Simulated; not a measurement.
Po III, 82 electrons, occupied as [Hg] 6p2.

All-electron calculation, scalar-relativistic Kohn-Sham, r2SCAN, spin-polarised, spherical densities, finite nucleus; open shells are filled with parallel spins first (spin-orbit coupling, left out, can overturn this in heavy ions); meta-GGA in the generalised Kohn-Sham scheme; Fermi nuclear charge, rms radius 5.5628 fm. Program: a radial shooting solver on a logarithmic mesh with Libxc functionals.

Energy parts (Ry):
| part | energy |
|---|---|
| total | -44374.2819 |
| kinetic | 50477.2723 |
| electron-nucleus | -110911.9380 |
| Hartree | 16866.0858 |
| exchange-correlation | -805.7020 |

Orbitals (lengths in bohr, moments of r in powers of bohr; r(90%) holds 90 % of the orbital's charge):
[
 {"orbital": "1s up", "occ.": "1", "eigenvalue (Ry)": "-6860.494", "<r^2>": "0.0003357", "r(90%)": "0.0285", "<r>": "0.01554"},
 {"orbital": "1s down", "occ.": "1", "eigenvalue (Ry)": "-6860.489", "<r^2>": "0.0003357", "r(90%)": "0.0285", "<r>": "0.01554"},
 {"orbital": "2s up", "occ.": "1", "eigenvalue (Ry)": "-1241.664", "<r^2>": "0.005074", "r(90%)": "0.102", "<r>": "0.06538"},
 {"orbital": "2s down", "occ.": "1", "eigenvalue (Ry)": "-1241.664", "<r^2>": "0.005074", "r(90%)": "0.102", "<r>": "0.06538"},
 {"orbital": "2p up", "occ.": "3", "eigenvalue (Ry)": "-1059.457", "<r^2>": "0.004360", "r(90%)": "0.0975", "<r>": "0.05968"},
 {"orbital": "2p down", "occ.": "3", "eigenvalue (Ry)": "-1059.455", "<r^2>": "0.004360", "r(90%)": "0.0975", "<r>": "0.05968"},
 {"orbital": "3s up", "occ.": "1", "eigenvalue (Ry)": "-303.3017", "<r^2>": "0.03253", "r(90%)": "0.247", "<r>": "0.1686"},
 {"orbital": "3s down", "occ.": "1", "eigenvalue (Ry)": "-303.3004", "<r^2>": "0.03253", "r(90%)": "0.247", "<r>": "0.1686"},
 {"orbital": "3p up", "occ.": "3", "eigenvalue (Ry)": "-251.2129", "<r^2>": "0.03392", "r(90%)": "0.256", "<r>": "0.1710"},
 {"orbital": "3p down", "occ.": "3", "eigenvalue (Ry)": "-251.2110", "<r^2>": "0.03392", "r(90%)": "0.256", "<r>": "0.1710"},
 {"orbital": "3d up", "occ.": "5", "eigenvalue (Ry)": "-199.5172", "<r^2>": "0.02816", "r(90%)": "0.240", "<r>": "0.1552"},
 {"orbital": "3d down", "occ.": "5", "eigenvalue (Ry)": "-199.5153", "<r^2>": "0.02816", "r(90%)": "0.240", "<r>": "0.1552"},
 {"orbital": "4s up", "occ.": "1", "eigenvalue (Ry)": "-72.12672", "<r^2>": "0.1544", "r(90%)": "0.529", "<r>": "0.3700"},
 {"orbital": "4s down", "occ.": "1", "eigenvalue (Ry)": "-72.12284", "<r^2>": "0.1544", "r(90%)": "0.529", "<r>": "0.3700"},
 {"orbital": "4p up", "occ.": "3", "eigenvalue (Ry)": "-54.99273", "<r^2>": "0.1772", "r(90%)": "0.571", "<r>": "0.3950"},
 {"orbital": "4p down", "occ.": "3", "eigenvalue (Ry)": "-54.98880", "<r^2>": "0.1772", "r(90%)": "0.571", "<r>": "0.3950"},
 {"orbital": "4d up", "occ.": "5", "eigenvalue (Ry)": "-35.53707", "<r^2>": "0.1977", "r(90%)": "0.615", "<r>": "0.4141"},
 {"orbital": "4d down", "occ.": "5", "eigenvalue (Ry)": "-35.53254", "<r^2>": "0.1977", "r(90%)": "0.615", "<r>": "0.4141"},
 {"orbital": "4f up", "occ.": "7", "eigenvalue (Ry)": "-14.22021", "<r^2>": "0.2191", "r(90%)": "0.676", "<r>": "0.4291"},
 {"orbital": "5s up", "occ.": "1", "eigenvalue (Ry)": "-14.21686", "<r^2>": "0.7375", "r(90%)": "1.15", "<r>": "0.8117"},
 {"orbital": "4f down", "occ.": "7", "eigenvalue (Ry)": "-14.21493", "<r^2>": "0.2191", "r(90%)": "0.676", "<r>": "0.4290"},
 {"orbital": "5s down", "occ.": "1", "eigenvalue (Ry)": "-14.20456", "<r^2>": "0.7383", "r(90%)": "1.15", "<r>": "0.8122"},
 {"orbital": "5p up", "occ.": "3", "eigenvalue (Ry)": "-9.34437", "<r^2>": "0.9569", "r(90%)": "1.32", "<r>": "0.9219"},
 {"orbital": "5p down", "occ.": "3", "eigenvalue (Ry)": "-9.33677", "<r^2>": "0.9565", "r(90%)": "1.32", "<r>": "0.9219"},
 {"orbital": "5d up", "occ.": "5", "eigenvalue (Ry)": "-3.85471", "<r^2>": "1.583", "r(90%)": "1.75", "<r>": "1.172"},
 {"orbital": "5d down", "occ.": "5", "eigenvalue (Ry)": "-3.83539", "<r^2>": "1.551", "r(90%)": "1.73", "<r>": "1.162"},
 {"orbital": "6s up", "occ.": "1", "eigenvalue (Ry)": "-2.59466", "<r^2>": "4.463", "r(90%)": "2.87", "<r>": "1.996"},
 {"orbital": "6s down", "occ.": "1", "eigenvalue (Ry)": "-2.43952", "<r^2>": "4.270", "r(90%)": "2.80", "<r>": "1.952"},
 {"orbital": "6p up", "occ.": "2", "eigenvalue (Ry)": "-1.63277", "<r^2>": "6.768", "r(90%)": "3.54", "<r>": "2.457"},
 {"orbital": "6p down", "occ.": "0", "eigenvalue (Ry)": "-1.43393", "<r^2>": "6.598", "r(90%)": "3.50", "<r>": "2.424"}
]

The highest occupied level is 6p up at -22.215 eV. The electron density at the nucleus is 3.486e+06 e/bohr^3 (large components only). Spin moment in Bohr magnetons: 2. Summed over all electrons, <r^2> = 52.16 bohr^2, which gives a Langevin (diamagnetic) susceptibility term of -41.3 x 10^-6 cm^3/mol.

Timing: the run behind this took 0.25 s of wall time on one thread (processor not recorded).
